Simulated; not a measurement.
Question: Valence configurations of Ts I (all share [Rn]). All-electron calculation, Dirac Kohn-Sham, PBE, spin-unpolarised, spherical densities, finite nucleus; open shells are shared between the two j in proportion to 2j + 1; Fermi nuclear charge, rms radius 6.13 fm (estimated from 0.836 A^(1/3) + 0.57 fm). Program: a radial shooting solver on a logarithmic mesh with Libxc functionals. Order these by energy: 5f14 6d10 7s1 7p6; 5f14 6d10 7s2 7p5; 5f14 6d9 7s2 7p6; 5f14 6d9.5 7s2 7p5.5; 5f13.5 6d10 7s1.5 7p6; 5f13 6d10 7s2 7p6; 5f13.5 6d10 7s2 7p5.5.

Answer: From the lowest, in eV above it: 5f14 6d10 7s2 7p5 0.000; 5f14 6d9.5 7s2 7p5.5 11.762; 5f14 6d10 7s1 7p6 16.851; 5f14 6d9 7s2 7p6 24.080; 5f13.5 6d10 7s2 7p5.5 66.334; 5f13.5 6d10 7s1.5 7p6 75.025; 5f13 6d10 7s2 7p6 135.46. A standard periodic table (an extrapolation for this element) lists [Rn] 5f14 6d10 7s2 7p5 as the ground configuration; this level of theory agrees among the configurations tried. The energies are those of spherical spin-averaged densities, not of single terms.

Cost: 7 timed runs behind this needed 0.2 s of wall time each, on one thread (processor not recorded).
